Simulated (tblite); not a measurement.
Species: C7H13 (doublet state).
Numbering: `[CH2:1][C@H:2]([CH2:3][CH3:4])[CH:5]1[CH2:6][CH2:7]1` (hydrogens: H8, H9 on C1; H10 on C2; H11, H12 on C3; H13, H14, H15 on C4; H16 on C5; H17, H18 on C6; H19, H20 on C7)

The geometry is computed with GFN2-xTB (gas phase). This method treats the open shell by occupation alone, without spin polarisation.

What internal coordinates does the optimisation give?

| bond | length (Å) | order |
| --- | --- | --- |
| C1–C2 | 1.474 | single |
| C2–C3 | 1.537 | single |
| C3–C4 | 1.523 | single |
| C2–C5 | 1.533 | single |
| C5–C6 | 1.496 | single |
| C6–C7 | 1.499 | single |
| C5–C7 | 1.499 | single |
| C1–H8, C1–H9 | 1.073 | single |
| C2–H10 | 1.096 | single |
| C3–H11 | 1.092 | single |
| C3–H12 | 1.092 | single |
| C4–H13, C4–H14, C4–H15 | 1.088 | single |
| C5–H16 | 1.083 | single |
| C6–H17 | 1.080 | single |
| C6–H18 | 1.079 | single |
| C7–H19 | 1.080 | single |
| C7–H20 | 1.080 | single |

Bonds in one row agree within 0.01 Å and their mean is given. Orders are formal, as drawn. A selection of angles:
| angle | degrees |
| --- | --- |
| C2–C1–H8 | 120.9 |
| C2–C1–H9 | 119.9 |
| H8–C1–H9 | 118.3 |
| C1–C2–C3 | 111.9 |
| C1–C2–C5 | 109.6 |
| C1–C2–H10 | 109.7 |
| C3–C2–C5 | 109.1 |
| C3–C2–H10 | 109.0 |
| C5–C2–H10 | 107.5 |
| C2–C3–C4 | 111.6 |
| C2–C3–H11 | 109.0 |
| C2–C3–H12 | 109.0 |
| C4–C3–H11 | 109.7 |
| C4–C3–H12 | 109.6 |
| H11–C3–H12 | 107.9 |
| C3–C4–H13 | 110.7 |
| C3–C4–H14 | 110.2 |
| H13–C4–H14 | 108.7 |
| H13–C4–H15 | 108.4 |
| C2–C5–C6 | 120.2 |
| C2–C5–C7 | 119.9 |
| C2–C5–H16 | 112.9 |
| C6–C5–C7 | 60.1 |
| C6–C5–H16 | 117.1 |
| C7–C5–H16 | 117.2 |
| C5–C6–C7 | 60.0 |
| C5–C6–H17 | 118.7 |
| C5–C6–H18 | 118.1 |
| C7–C6–H17 | 118.8 |
| C7–C6–H18 | 117.8 |
| H17–C6–H18 | 113.5 |
| C6–C7–H19 | 117.9 |
| C6–C7–H20 | 118.7 |
| C5–C7–C6 | 59.9 |
| C5–C7–H19 | 118.1 |
| C5–C7–H20 | 118.6 |
| H19–C7–H20 | 113.6 |

Dihedral angles: C1–C2–C3–C4 65° (synclinal); C1–C2–C5–C6 -84° (synclinal); C2–C5–C6–C7 -109° (anticlinal); C2–C5–C7–C6 110° (anticlinal).

C1 (carbon bonded to C and 2 H) is almost planar (angles 120.9°, 119.9° and 118.3°, sum 359.1°, 0.07 Å off the plane of its three neighbours). The 3-membered ring C5–C6–C7 has internal angles of 59.9° to 60.1°. The 7 C–C bonds span 1.474 Å (C1–C2, drawn single) to 1.537 Å (C2–C3, drawn single), a spread of 0.063 Å. Of the pairs four or more bonds apart, C1···H14 is among the closest relative to their van der Waals radii: 2.70 Å, 93 % of the sum of Bondi's values.

Point group: C1 (no symmetry element, even within 0.4 Å). Its GFN2-xTB frequencies are all real (lowest 75 cm⁻¹). Torsions: H–C1–C2–C3 -149° and 42°, C1–C2–C3–C4 65°, C1–C2–C5–C6 -84°. 3 starts were optimised and ended at 0.00, 0.51 and 1.97 kcal/mol (GFN2-xTB); the lowest of these is shown.

One conformer stands for the species.

Wall time of the runs with 20 atoms in the input: GFN2-xTB harmonic vibrations run, 1.4 s; GFN2-xTB geometry optimisation, 1.9 s. They ran on one thread of AMD EPYC. This isn't a like-for-like benchmark. The hosts were shared with other jobs, which can slow a run.
